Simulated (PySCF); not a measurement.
# Two-component Hartree-Fock for Rf(78+) (rutherfordium, charge +78)

Start: [Ar] 3d8; 3d3/2 filled at m_j = -3/2, -1/2, +1/2, +3/2; 3d5/2 filled at m_j = -1/2, +1/2, +3/2, +5/2. Calculated with PySCF 2.14 in an uncontracted even-tempered set (15 s from 31 bohr⁻², ratio 2.8; 13 p from 41 bohr⁻², ratio 2.8; 8 d from 41 bohr⁻², ratio 2.8; 3 f from 140 bohr⁻², ratio 3): generalised Hartree-Fock with the X2C-1e Hamiltonian and a Gaussian nucleus; one run each with spin-orbit coupling (SO) switched off, then screened by Boettger's factors.

| spinor shell | electrons | ε, spin-free (eV) | ε, screened SO (eV) | weight of nominal j (screened SO) | rms radius, screened SO (bohr) |
| --- | --- | --- | --- | --- | --- |
| 1s1/2 | 2 | -164038.9 | -163862.2 | 1.000 | 0.0125 |
| 2s1/2 | 2 | -37154.8 | -37097.2 | 1.000 | 0.0507 |
| 2p1/2 | 2 | -30655.6 | -36147.1 | 1.000 | 0.0418 |
| 2p3/2 | 4 | -30655.6 | -28909.2 | 1.000 | 0.0529 |
| 3s1/2 | 2 | -13767.8 | -13751.0 | 1.000 | 0.128 |
| 3p1/2 | 2 | -11945.9 | -13347.1 | 1.000 | 0.120 |
| 3p3/2 | 4 | -11945.9 | -11481.4 | 1.000 | 0.141 |
| 3d3/2 | 4 | -10726.9 | -10932.9 | 0.999 | 0.119 |
| 3d5/2 | 4 | -10726.9 | -10581.4 | 1.000 | 0.124 |

| quantity | spin-free | screened SO |
| --- | --- | --- |
| E (hartree) | -31891.12849 | -32097.33365 |
| M_J | 4 | 4 |
| ⟨J²⟩ | 20.000 | 20.000 |
| ⟨L²⟩ | 12.000 | 13.713 |
| ⟨S²⟩ | 2.000 | 1.959 |

Each row is a mean over spinors that exchange with the open shell spreads, by up to 55.987 eV (3p3/2).

Breit and QED terms are absent; they matter most for the inner s and p1/2 levels.

Densities and radii are taken from the X2C orbitals without a picture-change correction, which distorts them close to the nucleus.

Without spin-orbit coupling the j labels of p, d and f shells carry no meaning; the spin-free column gives the mean over the occupied spinors of each nl shell.

Run times: of two timed runs behind this, the shorter needed 6.5 s of wall time and the longer 12 s, on one thread of Arm Neoverse V1. The hosts were shared with other jobs, which can slow a run. Work shared with other runs, such as the integrals, isn't counted.
